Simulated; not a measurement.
`CC(C)[SiH]` + NH₃ → `N[SiH]` + `CCC` at 600 K and 1 bar (ligand exchange at the Si–C bond).

Computed with an electronic-structure code on PBE0-D4/def2-TZVP structures; ΔE is electronic, products minus reactants. CCSD(T)/CBS is the MP2 limit (def2-TZVPP, def2-QZVPP) plus CCSD(T) − MP2 in def2-TZVPP, frozen cores. This one scheme is used for every species.

```json
{"species": "`CC(C)[SiH]`", "CCSD(T)/CBS energy (Eh)": "-407.98328", "H − E (kJ/mol)": "318.4", "S (J/(mol·K))": "394.6"}
{"species": "NH₃", "CCSD(T)/CBS energy (Eh)": "-56.50880", "H − E (kJ/mol)": "112.4", "S (J/(mol·K))": "219.5"}
{"species": "`N[SiH]`", "CCSD(T)/CBS energy (Eh)": "-345.56329", "H − E (kJ/mol)": "117.4", "S (J/(mol·K))": "286.7"}
{"species": "`CCC`", "CCSD(T)/CBS energy (Eh)": "-118.98051", "H − E (kJ/mol)": "315.9", "S (J/(mol·K))": "335.6"}
```

H − E and S are ideal-gas, rigid-rotor, harmonic terms from PBE0-D4/def2-TZVP, for one conformer and one mirror image of each species. 1 Eh = 2625.50 kJ/mol, R = 8.31446 J/(mol·K).

By hand: ΔE, ΔH, ΔS and ΔG.

ΔE = (-345.56329) + (-118.98051) − (-407.98328) − (-56.50880) = -0.05172 Eh = -135.8 kJ/mol. Δ(H − E) = 117.4 + 315.9 − 318.4 − 112.4 = 2.5, so ΔH = -133.3 kJ/mol. ΔS = 286.7 + 335.6 − 394.6 − 219.5 = 8.2 J/(mol·K). ΔG = -133.3 − 600 × (8.2)/1000 = -138.2 kJ/mol.

By hand: the equilibrium constant, and the temperature at which ΔG would vanish if ΔH and ΔS stayed fixed.

log₁₀ K = −ΔG/(RT ln 10) = 12.0. ΔH and −TΔS have one sign here, so there is no such temperature.

The number of gas molecules stays the same, so ΔS is small and ΔH decides. A doubt of 5 kJ/mol in ΔE shifts log₁₀ K by 0.4 here. Other conformers and mirror images would add mixing entropy, several J/(mol·K) or more a flexible species. These are equilibria of isolated gas molecules and say nothing of rates. Largest T1 diagnostic: 0.015 (customary marks: 0.02 for closed shells, 0.045 for open ones).

ΔS is within the doubt of such terms, so its sign, and with it that verdict, could turn.

Wall-clock times of runs on species here (4 to 12 atoms): PBE0-D4/def2-TZVPP single point (4 runs), 0.46 to 4.6 s each; PBE0-D4/def2-TZVP relaxation (4 runs), 2.4 to 36 s each; CCSD(T)/def2-QZVPP single point (2 runs), 10 to 30 s each; CCSD(T)/def2-TZVPP single point (4 runs), 1.6 s to 10 min each; MP2/def2-QZVPP single point (2 runs), 22 to 51 s each; PBE0-D4/def2-TZVP vibrational analysis (4 runs), 7.5 s to 3.9 min each. They ran on 2 threads of AMD EPYC 7R13 (where recorded). Some hosts were shared, so the times are rough. The program was a development build.
